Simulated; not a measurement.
Ionisation ladder of protactinium, from Pa XXVIII to Pa XXXVIII. Each ion is in the ground configuration listed by NIST, and IE = E(next ion) - E(this ion). All-electron calculation, scalar-relativistic Kohn-Sham, SCAN, spin-polarised, spherical densities, finite nucleus; open shells are filled with parallel spins first (spin-orbit coupling, left out, can overturn this in heavy ions); meta-GGA in the generalised Kohn-Sham scheme; Fermi nuclear charge, rms radius 5.6995 fm. Program: a radial shooting solver on a logarithmic mesh with Libxc functionals.

Pa XXVIII: configuration [Kr] 4d10 4f14 5s2 5p2; IE, Delta-SCF (eV) 825.10; <r> HOMO (bohr) 0.687; IE, NIST (eV) 880; kind theory; error (eV) -54.9
Pa XXIX: configuration [Kr] 4d10 4f14 5s2 5p1; IE, Delta-SCF (eV) 856.46; <r> HOMO (bohr) 0.681; IE, NIST (eV) 920; kind theory; error (eV) -63.5
Pa XXX: configuration [Kr] 4d10 4f14 5s2; IE, Delta-SCF (eV) 1004.2; <r> HOMO (bohr) 0.626; IE, NIST (eV) 1020; kind theory; error (eV) -15.8
Pa XXXI: configuration [Kr] 4d10 4f14 5s1; IE, Delta-SCF (eV) 1042.1; <r> HOMO (bohr) 0.622; IE, NIST (eV) 1060; kind theory; error (eV) -17.9
Pa XXXII: configuration [Kr] 4d10 4f14; IE, Delta-SCF (eV) 1227.2; <r> HOMO (bohr) 0.345; IE, NIST (eV) 1150; kind theory; error (eV) +77.2
Pa XXXIII: configuration [Kr] 4d10 4f13; IE, Delta-SCF (eV) 1288.2; <r> HOMO (bohr) 0.341; IE, NIST (eV) 1220; kind theory; error (eV) +68.2
Pa XXXIV: configuration [Kr] 4d10 4f12; IE, Delta-SCF (eV) 1350.1; <r> HOMO (bohr) 0.338; IE, NIST (eV) 1300; kind theory; error (eV) +50.1
Pa XXXV: configuration [Kr] 4d10 4f11; IE, Delta-SCF (eV) 1412.9; <r> HOMO (bohr) 0.334; IE, NIST (eV) 1370; kind theory; error (eV) +42.9
Pa XXXVI: configuration [Kr] 4d10 4f10; IE, Delta-SCF (eV) 1476.6; <r> HOMO (bohr) 0.331; IE, NIST (eV) 1450; kind theory; error (eV) +26.6
Pa XXXVII: configuration [Kr] 4d10 4f9; IE, Delta-SCF (eV) 1541.2; <r> HOMO (bohr) 0.328; IE, NIST (eV) 1520; kind theory; error (eV) +21.2
Pa XXXVIII: configuration [Kr] 4d10 4f8; IE, Delta-SCF (eV) 1606.5; <r> HOMO (bohr) 0.324; IE, NIST (eV) 1600; kind theory; error (eV) +6.5

Reference values: NIST Atomic Spectra Database (exp. = measured, semi-emp. = semi-empirical, theory = theoretical value adopted there). The ionisation energy per charge of the ion left behind rises most, in proportion, at Pa XXXII ([Kr] 4d10 4f14), from 33.616 to 38.351 eV. Open shells are spherical and high-spin; term and fine-structure splittings are not resolved. Spin-orbit splitting is averaged out at the scalar-relativistic level.

Cost: 12 timed runs behind this took 0.2 to 4.1 s of wall time each (median 0.21 s), on one thread (processor not recorded).
